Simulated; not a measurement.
Reactions of FH3OSi, SMILES `O[SiH2]F`.

Program: an electronic-structure code. Geometries: PBE0-D4/def2-TZVP. ΔE: electronic, gas phase. CCSD(T)/CBS adds triple-zeta CCSD(T) − MP2 to the extrapolated MP2 energy (def2 sets, frozen cores). This one scheme is used for every species. DFT in def2-TZVPP. For Ge outer-core shells are correlated without core-valence functions, which leaves a few kJ/mol of doubt a bond. Scalar relativity is left out up to krypton. Each species was taken in one conformer, which may not be the lowest.

| reaction | PBE0-D4 (eV) | ωB97M-V (eV) | CCSD(T)/CBS(def2) (eV) |
| --- | --- | --- | --- |
| `O[SiH2]F` → H₂ + `O[Si]F` | 1.66 | 1.47 | 1.61 |
| `O[SiH2]F` → H–F + `O[SiH]` | 3.51 | 3.46 | 3.50 |
| `O[SiH2]F` + `[OH][GeH3]` → `O[SiH2][O][GeH3]` + H–F | 0.26 | 0.29 | 0.24 |
| `O[SiH2]F` + `OC(O)F` → `O[SiH2]OC(O)F` + H–F | 0.41 | 0.42 | 0.40 |
| `O[SiH2]F` + `N[SiH2]S[SiH](N)Cl` → `N[SiH2]S[SiH2]F` + `N[SiH](O)Cl` | 0.05 | 0.04 | 0.04 |

Largest T1 diagnostic: 0.016, for `O[SiH]`.

Wall times of runs on species here: PBE0-D4/def2-TZVP vibrational analysis (9 runs), 0.15 s to 2.2 min each. They ran on 2 to 4 threads of various Arm Neoverse and Intel Xeon processors (where recorded). Some shared hosts; development build.
